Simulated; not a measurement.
Steps of a relaxation of C2H6F2Si (`C[Si](C)(F)F`) with RKS PBE-D4/def2-SVP.

```sh
$ dft run in.yaml --threads 4 --pin off --events-out ev --progress --plain --max-ram 10444MiB
```

```yaml
crystal:
  periodic: [false, false, false]
  atoms:
    - {symbol: C, position_ang: [-1.494200, 0.182100, 0.264500]}
    - {symbol: Si, position_ang: [0.078000, 0.287200, -0.618600]}
    - {symbol: C, position_ang: [1.409500, -0.520100, 0.311800]}
    - {symbol: F, position_ang: [0.006600, -0.432200, -2.039700]}
    - {symbol: F, position_ang: [0.474800, 1.818400, -0.881200]}
    - {symbol: H, position_ang: [-1.492300, 0.745800, 1.221900]}
    - {symbol: H, position_ang: [-1.831200, -0.803700, 0.433300]}
    - {symbol: H, position_ang: [-2.286400, 0.734200, -0.341600]}
    - {symbol: H, position_ang: [1.594400, -0.026100, 1.340800]}
    - {symbol: H, position_ang: [2.391500, -0.463900, -0.196300]}
    - {symbol: H, position_ang: [1.214500, -1.578700, 0.525800]}
basis:
  gaussian: {orbitals: def2-SVP}
hamiltonian: {xc: pbe, dispersion: d4}
relax: {f_tol: 0.03, max_steps: 200}
```

Positions (Å) and forces (eV/Å) along the path, 5 of 5 steps:

```xyz
11
step=1 energy=-15466.6276 eV
C    -1.494    0.182    0.265   -1.375    2.706   -0.469
Si    0.078    0.287   -0.619    0.443   -0.340    1.026
C     1.409   -0.520    0.312    1.429    0.478    1.789
F     0.007   -0.432   -2.040   -0.279   -0.557   -1.459
F     0.475    1.818   -0.881    0.168    1.143   -0.274
H    -1.492    0.746    1.222    0.247   -0.186    0.041
H    -1.831   -0.804    0.433   -0.586   -1.812    0.311
H    -2.286    0.734   -0.342    0.444   -0.574    0.341
H     1.594   -0.026    1.341   -0.358   -0.450   -1.113
H     2.392   -0.464   -0.196    0.033   -0.031   -0.165
H     1.214   -1.579    0.526   -0.167   -0.378   -0.027
11
step=2 energy=-15466.8445 eV
C    -1.544    0.214    0.249   -0.656    0.835   -0.047
Si    0.088    0.276   -0.590    0.144   -0.228    0.484
C     1.465   -0.526    0.330    0.580    0.092    0.763
F    -0.017   -0.433   -2.034   -0.126   -0.335   -0.827
F     0.471    1.822   -0.868    0.148    0.677   -0.142
H    -1.509    0.754    1.219    0.052   -0.104    0.023
H    -1.893   -0.806    0.425   -0.121   -0.495    0.110
H    -2.322    0.740   -0.362    0.246   -0.207    0.119
H     1.629   -0.035    1.327   -0.113   -0.149   -0.368
H     2.434   -0.468   -0.210   -0.080    0.018   -0.079
H     1.263   -1.594    0.534   -0.073   -0.104   -0.037
11
step=3 energy=-15466.8850 eV
C    -1.566    0.234    0.252    0.188    0.021   -0.123
Si    0.097    0.279   -0.596   -0.091   -0.099    0.253
C     1.487   -0.529    0.352   -0.086    0.066   -0.110
F    -0.041   -0.467   -2.050    0.052    0.168    0.022
F     0.488    1.849   -0.862    0.003   -0.099   -0.139
H    -1.515    0.750    1.230   -0.029    0.027    0.034
H    -1.886   -0.811    0.425   -0.050   -0.053    0.011
H    -2.329    0.737   -0.374   -0.059    0.008    0.015
H     1.631   -0.043    1.337    0.011    0.014    0.012
H     2.435   -0.456   -0.216    0.052   -0.011    0.011
H     1.265   -1.600    0.522    0.010   -0.043    0.012
11
step=4 energy=-15466.8919 eV
C    -1.566    0.232    0.252   -0.032   -0.003    0.036
Si    0.095    0.276   -0.585    0.037    0.043   -0.115
C     1.487   -0.530    0.351   -0.005   -0.012    0.031
F    -0.032   -0.435   -2.057   -0.008    0.005    0.047
F     0.494    1.837   -0.890   -0.014   -0.041    0.030
H    -1.526    0.750    1.232    0.003   -0.011   -0.003
H    -1.894   -0.812    0.429    0.011    0.006    0.003
H    -2.339    0.733   -0.365    0.019    0.003   -0.018
H     1.635   -0.041    1.335   -0.002   -0.011   -0.001
H     2.441   -0.464   -0.211   -0.011    0.015   -0.019
H     1.270   -1.603    0.529    0.000    0.007    0.010
11
step=5 energy=-15466.8923 eV
C    -1.566    0.232    0.253    0.001    0.000   -0.002
Si    0.096    0.277   -0.587   -0.001    0.003    0.003
C     1.486   -0.530    0.352    0.000   -0.002   -0.003
F    -0.035   -0.436   -2.056    0.000    0.001    0.002
F     0.494    1.837   -0.886    0.001   -0.004    0.000
H    -1.526    0.750    1.233   -0.001    0.000    0.003
H    -1.892   -0.813    0.429   -0.001   -0.001    0.001
H    -2.335    0.733   -0.369    0.002    0.000   -0.003
H     1.635   -0.041    1.336    0.000    0.001    0.001
H     2.437   -0.462   -0.214   -0.001    0.002   -0.003
H     1.270   -1.603    0.531    0.001   -0.001    0.001
```

Hardware: 4 threads of an Arm Neoverse V2 on a shared host. Wall time 6 s, peak host memory 0.15 GiB.
